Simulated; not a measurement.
Reactions of H$_{6}$OSSi$_{2}$, SMILES `O[SiH2]S[SiH3]`.

Gas-phase electronic energies from the program, PBE0-D4/def2-TZVP geometries. CBS: MP2 limit from def2 TZ/QZ plus the TZ coupled-cluster correction, frozen cores. This one scheme is used for every species, atoms too. No spin–orbit coupling; open shells (•) take unrestricted orbitals. Spin–orbit coupling would lower the free atoms: a little for Cl. def2 core potentials past Kr. For In outer-core shells are correlated without core-valence functions, so the limit isn't a true one: a few kJ/mol of doubt a bond, and 10 to 20 or more in all where bonds break to atoms. One conformer a species, not always the lowest. Close contacts that the SMILES don't draw, and that count in the energies: H···Al 1.98 Å in `[CH3][AlH][SiH2]S[SiH3]`.

```tsv
reaction	CCSD(T)/CBS(def2) (kJ/mol)
`O[SiH2]S[SiH3]` + `CC(C)=N` → `CC(C)=N[SiH3]` + `O[SiH2]S`	35
`O[SiH2]S[SiH3]` + `[SiH3]S` → `[SiH3]S[SiH2]S[SiH3]` + H₂O	20
`O[SiH2]S[SiH3]` + `C=C=C[SiH3]` → `[SiH3]C=C=C[SiH3]` + `O[SiH2]S`	47
`O[SiH2]S[SiH3]` + `N[SiH](O)O` → `O[SiH2]N[SiH](O)O` + `[SiH3]S`	-5
`O[SiH2]S[SiH3]` + `BC` → `BC[SiH2]O` + `[SiH3]S`	?
`O[SiH2]S[SiH3]` + `[CH3][AlH][BH]S` → `[CH3][AlH][SiH2]S[SiH3]` + `OBS`	-63
`O[SiH2]S[SiH3]` + Cl• → `O[SiH2]S[SiH2]`• + HCl	?
`O[SiH2]S[SiH3]` + `CO[SiH](O)Cl` → `O[SiH](O)S[SiH3]` + `CO[SiH2]Cl`	?
`O[SiH2]S[SiH3]` + `[CH3][In]([OH])[F]` → `[CH3][In]([F])[O][SiH3]` + `O[SiH2]S`	-45
`O[SiH2]S[SiH3]` + `C=[C](Cl)[AlH][F]` → `O[SiH2][AlH][F]` + `C=C(Cl)S[SiH3]`	148
```

Task: Fill in the missing values. (An estimate is asked.)

Result: the program gave: `O[SiH2]S[SiH3]` + `BC` → `BC[SiH2]O` + `[SiH3]S`: +59.1 kJ/mol; `O[SiH2]S[SiH3]` + Cl• → `O[SiH2]S[SiH2]`• + HCl: -49.3 kJ/mol; `O[SiH2]S[SiH3]` + `CO[SiH](O)Cl` → `O[SiH](O)S[SiH3]` + `CO[SiH2]Cl`: +4.0 kJ/mol.

Largest T1 diagnostic: 0.016, for `[CH3][In]([OH])[F]`.

Wall times of runs on species here (2 to 14 atoms): PBE0-D4/def2-TZVP relaxation (26 runs), 0.65 s to 2.4 min each on 2 to 4 threads, plus one NVIDIA H100 GPU for 4 of the runs; PBE0-D4/def2-TZVP vibrational analysis (21 runs), 0.8 s to 4.8 min each on 2 to 4 threads, plus one NVIDIA H100 GPU for 2 of the runs. They ran on various AMD EPYC, Arm Neoverse and Intel Xeon processors (where recorded). Some hosts and some GPUs were shared, so the times are rough. The program was a development build.
